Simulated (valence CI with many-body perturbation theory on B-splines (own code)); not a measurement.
# Og³⁷⁺: calculated level list

Computed by relativistic CI+MBPT: three valence electrons over a frozen Dirac-Fock core [Xe] 4f14 5d10, a basis of 7 s, 7 p, 7 d, 7 f, 4 g, 2 h functions for each j, with the one-electron correlation potential Σ1, the two-electron term Σ2, the three-electron term Σ3, Breit, model QED; selected CI, second order for the rest, scaled by the run's own slope (own B-spline code, finite nucleus).

No measured spectrum was set against this ion. As an estimate, large intervals hold to a few tenths of a per cent, small ones and those within an open d or f shell to about a per cent. Excitations out of the core, of the other parity, are not computed and may begin above about 184 eV (a cautious bound); beyond it only levels of the ground parity were kept, without lifetimes. The start configuration was taken from a lighter ion of the sequence.

Levels 91 to 135 of 147, with energies above the lowest level, (5f5/2^3) J=9/2. "Leading %" is the weight of the configuration and term that name the level; weights of strongly mixed levels are sums over their largest components and can fall short. In the jj column 3d3/2^4 stands for four electrons in 3d with j = 3/2. Lifetimes count E1, E2, E3, M1 and M2 decay at the calculated energies, and are blank where another channel may lead or the interval is too uncertain; long ones can be off by a factor of two.

| No. | Configuration | Term | J | E (eV) | Leading % | Lifetime | Second component | Leading jj |
| --- | --- | --- | --- | --- | --- | --- | --- | --- |
| 91 | 5f2 6p | 2F° | 5/2 | 122.61 | 39 | 42.4 ps | 29 % 5f2 6p 2D° | 5f7/2^2 6p1/2 (99 %) |
| 92 | 5f 6s 6p | 4G | 7/2 | 122.83 | 37 | 87.4 ps | 35 % 5f 6s 6p 2G | 5f5/2 6s 6p1/2 (99 %) |
| 93 | 5f 6s 6p | 4F | 3/2 | 123.81 | 48 | 86.2 ps | 40 % 5f 6s 6p 2D | 5f5/2 6s 6p1/2 (100 %) |
| 94 | 5f 6s 6p | 2D | 5/2 | 123.88 | 29 | 83.6 ps | 19 % 5f 6s 6p 4D | 5f5/2 6s 6p1/2 (99 %) |
| 95 | 5f2 6p | 2P° | 1/2 | 128.95 | 76 | 43.5 ps | 16 % 5f2 6p 4D° | 5f7/2^2 6p1/2 (97 %) |
| 96 | 5f 6s 6p | 4D | 7/2 | 133.00 | 37 | 1.34 ns | 28 % 5f 6s 6p 4F | 5f7/2 6s 6p1/2 (100 %) |
| 97 | 5f 6s 6p | 2G | 9/2 | 136.79 | 41 | 86.0 ps | 32 % 5f 6s 6p 4G | 5f7/2 6s 6p1/2 (100 %) |
| 98 | 5f 6s 6p | 2D | 5/2 | 137.41 | 41 | 81.8 ps | 30 % 5f 6s 6p 2F | 5f7/2 6s 6p1/2 (99 %) |
| 99 | 5f 6s 6p | 2G | 7/2 | 137.45 | 43 | 78.2 ps | 28 % 5f 6s 6p 2F | 5f7/2 6s 6p1/2 (99 %) |
| 100 | 6s2 6p | 2P° | 1/2 | 156.22 | 99 | 597 ps |  | 6s^2 6p1/2 (99 %) |
| 101 | 5f 6p2 | 2F° | 5/2 | 185.65 | 42 |  | 30 % 5f 6p2 4G° | 5f5/2 6p1/2^2 (100 %) |
| 102 | 5f 6p2 | 2F° | 7/2 | 199.82 | 37 |  | 17 % 5f 6p2 2G° | 5f7/2 6p1/2^2 (99 %) |
| 103 | 5f2 6p | 4H° | 7/2 | 225.39 | 35 |  | 21 % 5f2 6p 2G° | 5f5/2^2 6p3/2 (99 %) |
| 104 | 5f2 6p | 2H° | 9/2 | 225.70 | 33 |  | 30 % 5f2 6p 4H° | 5f5/2^2 6p3/2 (98 %) |
| 105 | 5f2 6p | 2I° | 11/2 | 227.31 | 40 |  | 30 % 5f2 6p 4I° | 5f5/2^2 6p3/2 (98 %) |
| 106 | 5f2 6p | 4G° | 5/2 | 227.42 | 72 |  | 21 % 5f2 6p 2F° | 5f5/2^2 6p3/2 (100 %) |
| 107 | 5f2 6p | 4D° | 1/2 | 227.93 | 64 |  | 30 % 5f2 6p 2P° | 5f5/2^2 6p3/2 (99 %) |
| 108 | 5f2 6p | 4F° | 3/2 | 228.12 | 28 |  | 26 % 5f2 6p 4D° | 5f5/2^2 6p3/2 (98 %) |
| 109 | 5f2 6p | 2G° | 7/2 | 229.49 | 28 |  | 25 % 5f2 6p 2F° | 5f5/2^2 6p3/2 (98 %) |
| 110 | 5f2 6p | 4F° | 5/2 | 230.08 | 30 |  | 18 % 5f2 6p 2D° | 5f5/2^2 6p3/2 (96 %) |
| 111 | 5f2 6p | 2P° | 3/2 | 235.79 | 28 |  | 20 % 5f2 6p 4P° | 5f5/2^2 6p3/2 (93 %) |
| 112 | 5f2 6p | 4G° | 9/2 | 238.26 | 43 |  | 28 % 5f2 6p 2H° | 5f5/2 5f7/2 6p3/2 (100 %) |
| 113 | 5f2 6p | 4H° | 11/2 | 238.32 | 47 |  | 15 % 5f2 6p 2H° | 5f5/2 5f7/2 6p3/2 (99 %) |
| 114 | 5f2 6p | 4I° | 13/2 | 239.35 | 69 |  | 20 % 5f2 6p 2I° | 5f5/2 5f7/2 6p3/2 (98 %) |
| 115 | 5f2 6p | 4G° | 7/2 | 239.94 | 32 |  | 31 % 5f2 6p 2G° | 5f5/2 5f7/2 6p3/2 (100 %) |
| 116 | 5f2 6p | 4D° | 3/2 | 240.10 | 46 |  | 37 % 5f2 6p 2D° | 5f5/2 5f7/2 6p3/2 (99 %) |
| 117 | 5f2 6p | 2F° | 7/2 | 240.11 | 35 |  | 20 % 5f2 6p 2G° | 5f5/2 5f7/2 6p3/2 (99 %) |
| 118 | 5f2 6p | 4G° | 11/2 | 240.19 | 37 |  | 27 % 5f2 6p 2H° | 5f5/2 5f7/2 6p3/2 (98 %) |
| 119 | 5f2 6p | 2G° | 9/2 | 240.45 | 33 |  | 28 % 5f2 6p 4F° | 5f5/2 5f7/2 6p3/2 (99 %) |
| 120 | 5f2 6p | 4D° | 5/2 | 240.50 | 41 |  | 36 % 5f2 6p 2F° | 5f5/2 5f7/2 6p3/2 (99 %) |
| 121 | 5f2 6p | 4G° | 9/2 | 240.91 | 50 |  | 28 % 5f2 6p 2G° | 5f5/2 5f7/2 6p3/2 (99 %) |
| 122 | 5f2 6p | 2D° | 5/2 | 240.92 | 32 |  | 29 % 5f2 6p 2F° | 5f5/2 5f7/2 6p3/2 (98 %) |
| 123 | 5f2 6p | 2S° | 1/2 | 242.11 | 40 |  | 22 % 5f2 6p 4D° | 5f5/2 5f7/2 6p3/2 (99 %) |
| 124 | 5f2 6p | 2G° | 7/2 | 242.24 | 30 |  | 28 % 5f2 6p 4F° | 5f5/2 5f7/2 6p3/2 (99 %) |
| 125 | 5f2 6p | 2I° | 13/2 | 242.51 | 65 |  | 21 % 5f2 6p 2K° | 5f5/2 5f7/2 6p3/2 (98 %) |
| 126 | 5f2 6p | 2H° | 11/2 | 243.03 | 42 |  | 39 % 5f2 6p 2I° | 5f5/2 5f7/2 6p3/2 (97 %) |
| 127 | 5f2 6p | 4S° | 3/2 | 243.36 | 32 |  | 21 % 5f2 6p 2P° | 5f5/2 5f7/2 6p3/2 (95 %) |
| 128 | 5f2 6p | 4D° | 7/2 | 243.94 | 46 |  | 19 % 5f2 6p 2G° | 5f5/2 5f7/2 6p3/2 (98 %) |
| 129 | 5f2 6p | 2K° | 15/2 | 244.33 | 61 |  | 38 % 5f2 6p 4I° | 5f5/2 5f7/2 6p3/2 (91 %) |
| 130 | 5f2 6p | 2D° | 5/2 | 245.22 | 40 |  | 17 % 5f2 6p 2F° | 5f5/2 5f7/2 6p3/2 (96 %) |
| 131 | 5f2 6p | 4D° | 5/2 | 245.83 | 49 |  | 38 % 5f2 6p 4P° | 5f5/2 5f7/2 6p3/2 (99 %) |
| 132 | 5f2 6p | 2D° | 3/2 | 246.58 | 51 |  | 20 % 5f2 6p 4P° | 5f5/2 5f7/2 6p3/2 (96 %) |
| 133 | 5f2 6p | 2H° | 9/2 | 246.64 | 66 |  | 24 % 5f2 6p 2G° | 5f5/2 5f7/2 6p3/2 (94 %) |
| 134 | 5f2 6p | 2P° | 1/2 | 247.97 | 63 |  | 14 % 5f2 6p 4P° | 5f5/2 5f7/2 6p3/2 (96 %) |
| 135 | 5f2 6p | 4H° | 13/2 | 252.37 | 50 |  | 41 % 5f2 6p 2I° | 5f7/2^2 6p3/2 (98 %) |

Where two levels of one J and parity lie close, their mixing, g and order are uncertain.

Cost: the calculation behind this needed 1.9 min of wall time on one thread of Intel Xeon at 2.3 GHz. The host was shared, so the time is rough.
